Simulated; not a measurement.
`O[SiH2]/C=C\[SiH](O)O` + `C[SeH]` → `C[Se][SiH2]O` + `C=C[SiH](O)O`  (ligand exchange at the Si–C bond)

Gas-phase electronic energies from the program, PBE0-D4/def2-TZVP geometries. CCSD(T)/CBS adds triple-zeta CCSD(T) − MP2 to the extrapolated MP2 energy (def2 sets, frozen cores). DFT in def2-TZVPP. For Se outer-core shells are correlated without core-valence functions, which leaves a few kJ/mol of doubt a bond. Scalar relativity is left out up to krypton. Each species was taken in one conformer, which may not be the lowest.

`O[SiH2]/C=C\[SiH](O)O`:

Z-matrix (Å, degrees):
```
Si
C 1 1.867
O 1 1.637 2 112.9
H 1 1.485 2 109.0 3 -118.6
H 1 1.491 2 106.9 3 124.5
C 2 1.338 1 128.6 3 -3.6
H 2 1.094 1 114.4 3 177.0
H 3 0.968 1 116.3 2 49.5
Si 6 1.853 2 129.3 1 0.7
H 6 1.092 2 117.7 1 -179.9
O 9 1.645 6 108.0 2 -167.3
O 9 1.659 6 107.9 2 -49.5
H 9 1.487 6 114.0 2 72.7
H 11 0.957 9 117.4 6 -126.7
H 12 0.959 9 116.8 6 -160.3
```

`C[SeH]`:

```xyz
6

C    -0.543   -0.020    0.048
Se    1.294   -0.232    0.661
H    -0.747    1.019   -0.198
H    -1.174   -0.323    0.883
H    -0.739   -0.667   -0.804
H     1.910    0.223   -0.591
```

`C[Se][SiH2]O`:

```xyz
10

C     0.764    0.520   -1.537
Se   -0.251    1.616   -0.269
Si   -0.504    0.022    1.302
O    -1.370   -1.245    0.699
H     0.171   -0.341   -1.835
H     1.706    0.207   -1.093
H     0.959    1.150   -2.403
H    -1.207    0.690    2.425
H     0.818   -0.497    1.752
H    -1.084   -2.122    0.959
```

`C=C[SiH](O)O`:

Cartesian coordinates in Å:
```
C 1.402 1.204 -0.347
C 0.213 1.052 0.232
Si -0.601 -0.592 0.467
O 0.417 -1.674 -0.239
O -2.114 -0.618 -0.178
H 1.859 2.180 -0.483
H 1.965 0.349 -0.709
H -0.309 1.943 0.580
H -0.837 -0.937 1.889
H 0.211 -2.604 -0.134
H -2.206 -0.303 -1.079
```

| level | ΔE (eV) |
| --- | --- |
| PBE0-D4 | -0.63 |
| SCS-MP2/def2-TZVPP | -0.65 |
| HF/def2-QZVPP | -0.73 |
| SCS-MP2/def2-QZVPP | -0.68 |

(1) What does CCSD(T)/CBS give? (Estimate.)

Largest T1 diagnostic among the species: 0.012.

Answers

(1) Computed: -0.67 eV. The listed levels differ from it by 0.04, 0.02, -0.06, -0.01 eV.

The D4 term adds +0.06 eV with B3LYP and +0.04 eV with PBE0; it sums over pairs of atoms, weighted by their polarisabilities, and B3LYP, whose exchange is more repulsive, gets the larger term. In def2-TZVPP, CCSD(T) changes the Hartree–Fock value by +0.12 eV (the triples alone add +0.02 eV) and MP2 changes it by +0.06 eV.

B3LYP here is the variant with VWN-RPA as its local correlation; programs differ in this.

CCSD(T)/CBS has its own doubt, a few kJ/mol and more with outer-core shells, so smaller differences from it don't rank the levels.

Wall times of runs on species here (6 to 15 atoms): PBE0-D4/def2-TZVPP single point (4 runs), 1.5 to 4.2 s each on 2 to 4 threads, plus one NVIDIA H100 GPU for one of the runs; MP2/def2-QZVPP single point (4 runs), 8 to 20 s each on 2 to 4 threads, plus one NVIDIA H100 GPU for one of the runs; PBE0-D4/def2-TZVP relaxation (4 runs), 9.5 to 55 s each on 2 to 4 threads, plus one NVIDIA H100 GPU for one of the runs; CCSD(T)/def2-TZVPP single point (4 runs), 17 s to 2.3 min each on 2 to 4 threads, plus one NVIDIA H100 GPU for one of the runs; PBE0-D4/def2-TZVP vibrational analysis (2 runs), 43 s to 2.1 min each on 2 to 4 threads. They ran on AMD EPYC 7R13 or Arm Neoverse V2 (where recorded). Some hosts and some GPUs were shared with other jobs. The program was a development build.
